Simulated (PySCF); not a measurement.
PySCF input file for Al(F)(Me)(NCO) (C2H3AlFNO), SMILES [CH3][Al]([F])[N]=C=O, ωB97X/def2-TZVP. The structure is a stationary point at r2SCAN-D4/def2-SVP. The structure was generated by enumeration; whether it is a known compound was not checked. Other conformers were not sampled.

```python
import numpy as np
from pyscf import gto, scf, dft, lo
from pyscf.data import radii
from pyscf.prop.polarizability import rks as pol

mol = gto.M(
    atom='''
    Al   -0.75388204    0.41724384   -0.25715382
    F    -2.19314661   -0.33347518    0.10718672
    C    -0.72690595    2.11353466   -1.17084111
    H     0.28285167    2.39192089   -1.51062936
    H    -1.08670035    2.91844274   -0.50686822
    H    -1.39706367    2.11126976   -2.04629728
    N     0.70939204   -0.44101928    0.26053803
    C     1.68078640   -1.05234327    0.62897742
    O     2.63133392   -1.64056750    0.98369125
    ''',
    basis='def2-TZVP',
    charge=0,
    spin=0,
    max_memory=1600,
    verbose=4,
)
mf = dft.RKS(mol, xc='wb97x').density_fit(auxbasis='def2-universal-jkfit')
mf.grids.level = 3
mf.conv_tol = 1e-10
mf.max_cycle = 100
mf.kernel()
mf.analyze()

# [left out here: the lines that compute and print the populations, bond orders and multipoles]
```

Log of the run:

```
PySCF version 2.14.0

[INPUT] verbose = 4
[INPUT] num. atoms = 9
[INPUT] num. electrons = 52
[INPUT] charge = 0
[INPUT] spin (= nelec alpha-beta = 2S) = 0
[INPUT] symmetry False subgroup None
[INPUT] Mole.unit = angstrom
[INPUT] Symbol           X                Y                Z      unit          X                Y                Z       unit  Magmom
[INPUT]  1 Al    -0.753882040000   0.417243840000  -0.257153820000 AA   -1.424630585828   0.788476584762  -0.485950291686 Bohr   0.0
[INPUT]  2 F     -2.193146610000  -0.333475180000   0.107186720000 AA   -4.144446443918  -0.630176759540   0.202553544990 Bohr   0.0
[INPUT]  3 C     -0.726905950000   2.113534660000  -1.170841110000 AA   -1.373653163817   3.994001662176  -2.212569033282 Bohr   0.0
[INPUT]  4 H      0.282851670000   2.391920890000  -1.510629360000 AA    0.534512190176   4.520075393726  -2.854675766127 Bohr   0.0
[INPUT]  5 H     -1.086700350000   2.918442740000  -0.506868220000 AA   -2.053566040969   5.515057488825  -0.957842117046 Bohr   0.0
[INPUT]  6 H     -1.397063670000   2.111269760000  -2.046297280000 AA   -2.640067714880   3.989721621476  -3.866941428642 Bohr   0.0
[INPUT]  7 N      0.709392040000  -0.441019280000   0.260538030000 AA    1.340556670547  -0.833405654853   0.492345521734 Bohr   0.0
[INPUT]  8 C      1.680786400000  -1.052343270000   0.628977420000 AA    3.176225969894  -1.988640569329   1.188595062336 Bohr   0.0
[INPUT]  9 O      2.631333920000  -1.640567500000   0.983691250000 AA    4.972500451078  -3.100223263862   1.858907053631 Bohr   0.0

nuclear repulsion = 245.316623444386
number of shells = 80
number of NR pGTOs = 317
number of NR cGTOs = 210
basis = def2-TZVP
ecp = {}


[settings echo left out]
init E= -550.966959267813
  HOMO = -0.363288552155784  LUMO = -0.035692510209577  gap/eV = 8.91434
cycle= 1 E= -550.297550085079  delta_E= 0.669  |g|= 0.974  |ddm|= 2.63
  HOMO = -0.345003888975111  LUMO = 0.0304483006595994  gap/eV = 10.21657
cycle= 2 E= -550.232436654777  delta_E= 0.0651  |g|= 1.27  |ddm|= 0.999
  HOMO = -0.400920830427409  LUMO = 0.0383824807818365  gap/eV = 11.95405
cycle= 3 E= -550.473225630446  delta_E= -0.241  |g|= 0.127  |ddm|= 0.525
  HOMO = -0.409279145262677  LUMO = 0.0379291032439103  gap/eV = 12.16916
cycle= 4 E= -550.475659252008  delta_E= -0.00243  |g|= 0.0707  |ddm|= 0.0932
  HOMO = -0.407211595973008  LUMO = 0.0413503981404391  gap/eV = 12.20599
cycle= 5 E= -550.476668010325  delta_E= -0.00101  |g|= 0.0113  |ddm|= 0.0474
  HOMO = -0.40691760976855  LUMO = 0.0411901720418069  gap/eV = 12.19363
cycle= 6 E= -550.476700168806  delta_E= -3.22e-05  |g|= 0.00473  |ddm|= 0.0125
  HOMO = -0.407305114582089  LUMO = 0.0410630191776483  gap/eV = 12.20072
cycle= 7 E= -550.476704951576  delta_E= -4.78e-06  |g|= 0.00144  |ddm|= 0.00397
  HOMO = -0.407273633502207  LUMO = 0.0410735779280703  gap/eV = 12.20015
cycle= 8 E= -550.476705567227  delta_E= -6.16e-07  |g|= 0.000595  |ddm|= 0.00178
  HOMO = -0.407296063436876  LUMO = 0.041071751711643  gap/eV = 12.20071
cycle= 9 E= -550.476705692983  delta_E= -1.26e-07  |g|= 0.00014  |ddm|= 0.000787
  HOMO = -0.407302644739438  LUMO = 0.0410648738755219  gap/eV = 12.20070
cycle= 10 E= -550.476705708046  delta_E= -1.51e-08  |g|= 5.27e-05  |ddm|= 0.000261
  HOMO = -0.407308425588118  LUMO = 0.0410680822041671  gap/eV = 12.20095
cycle= 11 E= -550.47670571031  delta_E= -2.26e-09  |g|= 2.97e-05  |ddm|= 9.45e-05
  HOMO = -0.407306152729328  LUMO = 0.0410680644153094  gap/eV = 12.20088
cycle= 12 E= -550.476705710748  delta_E= -4.39e-10  |g|= 1.03e-05  |ddm|= 3.87e-05
  HOMO = -0.407306838868516  LUMO = 0.0410681116563459  gap/eV = 12.20090
cycle= 13 E= -550.476705710808  delta_E= -5.97e-11  |g|= 3.15e-06  |ddm|= 1.42e-05
  HOMO = -0.407306674005466  LUMO = 0.0410681432304378  gap/eV = 12.20090
Extra cycle  E= -550.476705710815  delta_E= -6.59e-12  |g|= 2.65e-06  |ddm|= 4.99e-06
converged SCF energy = -550.476705710815
**** SCF Summaries ****
Total Energy =                        -550.476705710814713
Nuclear Repulsion Energy =             245.316623444385527
One-electron Energy =                -1246.888293433598392
Two-electron Energy =                  451.094964278398152
Two-electron Coulomb Energy =          507.731348644516970
DFT Exchange-Correlation Energy =      -56.636384366118790
HOMO-LUMO gap [eV] =                    12.200900233453133
**** MO energy ****
MO #1   energy= -56.0706791432119  occ= 2
MO #2   energy= -24.7034429918476  occ= 2
MO #3   energy= -19.2403271423669  occ= 2
MO #4   energy= -14.4029876151629  occ= 2
MO #5   energy= -10.4000303358676  occ= 2
MO #6   energy= -10.2552576258553  occ= 2
MO #7   energy= -4.26892392318842  occ= 2
MO #8   energy= -2.82382499857931  occ= 2
MO #9   energy= -2.81716752647402  occ= 2
MO #10  energy= -2.81434018168068  occ= 2
MO #11  energy= -1.2684155159286   occ= 2
MO #12  energy= -1.23247835378003  occ= 2
MO #13  energy= -1.05262393623326  occ= 2
MO #14  energy= -0.828287537552939 occ= 2
[...]
pop of  0 Al 4f+0         0.00057
pop of  0 Al 4f+1         0.00043
pop of  0 Al 4f+2         0.00044
pop of  0 Al 4f+3         0.00113
pop of  1 F 1s            1.99997
pop of  1 F 2s            1.83155
pop of  1 F 3s            0.00126
pop of  1 F 4s            0.00023
pop of  1 F 5s            0.00003
pop of  1 F 2px           1.87820
pop of  1 F 2py           1.90891
pop of  1 F 2pz           1.90527
pop of  1 F 3px           0.00103
pop of  1 F 3py           0.00193
pop of  1 F 3pz           0.00174
pop of  1 F 4px           0.00087
pop of  1 F 4py           0.00035
pop of  1 F 4pz           0.00020
pop of  1 F 3dxy          0.00224
pop of  1 F 3dyz          0.00041
pop of  1 F 3dz^2         0.00087
pop of  1 F 3dxz          0.00142
pop of  1 F 3dx2-y2       0.00175
pop of  1 F 4dxy          0.00042
pop of  1 F 4dyz          0.00007
pop of  1 F 4dz^2         0.00016
pop of  1 F 4dxz          0.00024
pop of  1 F 4dx2-y2       0.00031
pop of  1 F 4f-3          0.00005
pop of  1 F 4f-2          0.00002
pop of  1 F 4f-1          0.00001
pop of  1 F 4f+0          0.00001
pop of  1 F 4f+1          0.00002
pop of  1 F 4f+2          0.00001
pop of  1 F 4f+3          0.00003
pop of  2 C 1s            1.99991
pop of  2 C 2s            1.07458
pop of  2 C 3s            0.00109
pop of  2 C 4s            0.00296
pop of  2 C 5s            0.00028
pop of  2 C 2px           1.13423
pop of  2 C 2py           1.27065
pop of  2 C 2pz           1.16905
pop of  2 C 3px           0.00101
pop of  2 C 3py           0.00182
pop of  2 C 3pz           0.00097
pop of  2 C 4px           0.00015
pop of  2 C 4py           0.00067
pop of  2 C 4pz           0.00026
pop of  2 C 3dxy          0.00030
pop of  2 C 3dyz          0.00096
pop of  2 C 3dz^2         0.00044
pop of  2 C 3dxz          0.00097
pop of  2 C 3dx2-y2       0.00127
pop of  2 C 4dxy          0.00031
pop of  2 C 4dyz          0.00029
pop of  2 C 4dz^2         0.00022
pop of  2 C 4dxz          0.00025
pop of  2 C 4dx2-y2       0.00029
pop of  2 C 4f-3          0.00017
pop of  2 C 4f-2          0.00017
pop of  2 C 4f-1          0.00003
pop of  2 C 4f+0          0.00003
pop of  2 C 4f+1          0.00038
pop of  2 C 4f+2          0.00097
pop of  2 C 4f+3          0.00012
pop of  3 H 1s            0.85756
pop of  3 H 2s            0.00324
pop of  3 H 3s            0.00204
pop of  3 H 2px           0.00058
pop of  3 H 2py           0.00016
pop of  3 H 2pz           0.00010
pop of  4 H 1s            0.85533
pop of  4 H 2s            0.00328
pop of  4 H 3s            0.00198
pop of  4 H 2px           0.00009
pop of  4 H 2py           0.00053
pop of  4 H 2pz           0.00026
pop of  5 H 1s            0.85545
pop of  5 H 2s            0.00333
pop of  5 H 3s            0.00202
pop of  5 H 2px           0.00026
pop of  5 H 2py           0.00014
pop of  5 H 2pz           0.00046
pop of  6 N 1s            1.99993
pop of  6 N 2s            1.29625
pop of  6 N 3s            0.00492
pop of  6 N 4s            0.00153
pop of  6 N 5s            0.00023
pop of  6 N 2px           1.35401
pop of  6 N 2py           1.41750
pop of  6 N 2pz           1.44178
pop of  6 N 3px           0.00372
pop of  6 N 3py           0.00560
pop of  6 N 3pz           0.00635
pop of  6 N 4px           0.00157
pop of  6 N 4py           0.00058
pop of  6 N 4pz           0.00025
pop of  6 N 3dxy          0.00290
pop of  6 N 3dyz          0.00052
pop of  6 N 3dz^2         0.00083
pop of  6 N 3dxz          0.00119
pop of  6 N 3dx2-y2       0.00120
pop of  6 N 4dxy          0.00036
pop of  6 N 4dyz          0.00010
pop of  6 N 4dz^2         0.00015
pop of  6 N 4dxz          0.00024
pop of  6 N 4dx2-y2       0.00027
pop of  6 N 4f-3          0.00088
pop of  6 N 4f-2          0.00061
pop of  6 N 4f-1          0.00017
pop of  6 N 4f+0          0.00032
pop of  6 N 4f+1          0.00043
pop of  6 N 4f+2          0.00028
pop of  6 N 4f+3          0.00062
pop of  7 C 1s            1.99991
pop of  7 C 2s            0.80954
pop of  7 C 3s            0.01322
pop of  7 C 4s            0.00156
pop of  7 C 5s            0.00040
pop of  7 C 2px           0.89951
pop of  7 C 2py           0.85890
pop of  7 C 2pz           0.83737
pop of  7 C 3px           0.01406
pop of  7 C 3py           0.00830
pop of  7 C 3pz           0.00580
pop of  7 C 4px           0.00086
pop of  7 C 4py           0.00045
pop of  7 C 4pz           0.00023
pop of  7 C 3dxy          0.00295
pop of  7 C 3dyz          0.00217
pop of  7 C 3dz^2         0.00221
pop of  7 C 3dxz          0.00426
pop of  7 C 3dx2-y2       0.00630
pop of  7 C 4dxy          0.00020
pop of  7 C 4dyz          0.00009
pop of  7 C 4dz^2         0.00010
pop of  7 C 4dxz          0.00018
pop of  7 C 4dx2-y2       0.00022
pop of  7 C 4f-3          0.00238
pop of  7 C 4f-2          0.00155
pop of  7 C 4f-1          0.00038
pop of  7 C 4f+0          0.00087
pop of  7 C 4f+1          0.00094
pop of  7 C 4f+2          0.00061
pop of  7 C 4f+3          0.00120
pop of  8 O 1s            1.99995
pop of  8 O 2s            1.65577
pop of  8 O 3s            0.01041
pop of  8 O 4s            0.00055
pop of  8 O 5s            0.00007
pop of  8 O 2px           1.52131
pop of  8 O 2py           1.56957
pop of  8 O 2pz           1.58052
pop of  8 O 3px           0.00312
pop of  8 O 3py           0.00353
pop of  8 O 3pz           0.00362
pop of  8 O 4px           0.00035
pop of  8 O 4py           0.00031
pop of  8 O 4pz           0.00028
pop of  8 O 3dxy          0.00638
pop of  8 O 3dyz          0.00178
pop of  8 O 3dz^2         0.00244
pop of  8 O 3dxz          0.00403
pop of  8 O 3dx2-y2       0.00438
pop of  8 O 4dxy          0.00043
pop of  8 O 4dyz          0.00010
pop of  8 O 4dz^2         0.00015
pop of  8 O 4dxz          0.00023
pop of  8 O 4dx2-y2       0.00024
pop of  8 O 4f-3          0.00044
pop of  8 O 4f-2          0.00028
pop of  8 O 4f-1          0.00007
pop of  8 O 4f+0          0.00016
pop of  8 O 4f+1          0.00017
pop of  8 O 4f+2          0.00011
pop of  8 O 4f+3          0.00022
 [note: PySCF takes these on meta-Lowdin orbitals]
 ** Mulliken atomic charges  **
charge of    0Al =      1.18420
charge of    1F =     -0.53962
charge of    2C =     -0.66481
charge of    3H =      0.13631
charge of    4H =      0.13853
charge of    5H =      0.13834
charge of    6N =     -0.54527
charge of    7C =      0.52330
charge of    8O =     -0.37098
Dipole moment(X, Y, Z, Debye): -0.53665,  2.37800, -1.31615
Mulliken charges [ 0.7471 -0.3473 -0.5863  0.1456  0.1434  0.146  -0.4448  0.4717 -0.2755] spin [0. 0. 0. 0. 0. 0. 0. 0. 0.]
lowdin charges [ 0.1334 -0.0225 -0.47    0.1431  0.1469  0.1456  0.0673 -0.3142  0.1704] spin [0. 0. 0. 0. 0. 0. 0. 0. 0.]
meta_lowdin charges [ 1.1842 -0.5396 -0.6648  0.1363  0.1385  0.1383 -0.5453  0.5233 -0.371 ] spin [0. 0. 0. 0. 0. 0. 0. 0. 0.]
IAO charges [ 1.3647 -0.5732 -0.831   0.1643  0.1662  0.1661 -0.6398  0.568  -0.3855] spin [0. 0. 0. 0. 0. 0. 0. 0. 0.]
bond order Al1-F2: Mayer 1.101, Wiberg (Lowdin) 1.681
bond order Al1-C3: Mayer 1.016, Wiberg (Lowdin) 1.197
bond order Al1-H4: Mayer 0.018, Wiberg (Lowdin) 0.115
bond order C3-H4: Mayer 0.947, Wiberg (Lowdin) 0.886
bond order Al1-H5: Mayer 0.028, Wiberg (Lowdin) 0.121
bond order C3-H5: Mayer 0.941, Wiberg (Lowdin) 0.879
bond order Al1-H6: Mayer 0.021, Wiberg (Lowdin) 0.118
bond order C3-H6: Mayer 0.945, Wiberg (Lowdin) 0.882
bond order Al1-N7: Mayer 1.054, Wiberg (Lowdin) 1.241
bond order Al1-C8: Mayer 0.041, Wiberg (Lowdin) 0.313
bond order N7-C8: Mayer 1.945, Wiberg (Lowdin) 2.480
bond order N7-O9: Mayer 0.203, Wiberg (Lowdin) 0.274
bond order C8-O9: Mayer 2.065, Wiberg (Lowdin) 2.837
dipole / D [-0.5367  2.378  -1.3162] traceless quadrupole (Buckingham) / D A [[-11.4328   2.1166  -1.875 ]
 [  2.1166   3.3272   3.9176]
 [ -1.875    3.9176   8.1056]]
ESP charges [ 1.3512 -0.4953 -1.0708  0.2382  0.2403  0.2384 -0.8149  0.709  -0.3962]
Isotropic polarizability 52.6084792246
Polarizability anisotropy 15.4244954781
 [note: PySCF takes this from the diagonal elements alone, in the input axes; the off-diagonal ones are large here (xy -13.80, xz 8.30, yz -8.73 bohr^3), so the true, rotation-invariant anisotropy is much larger]
```

The run converged.
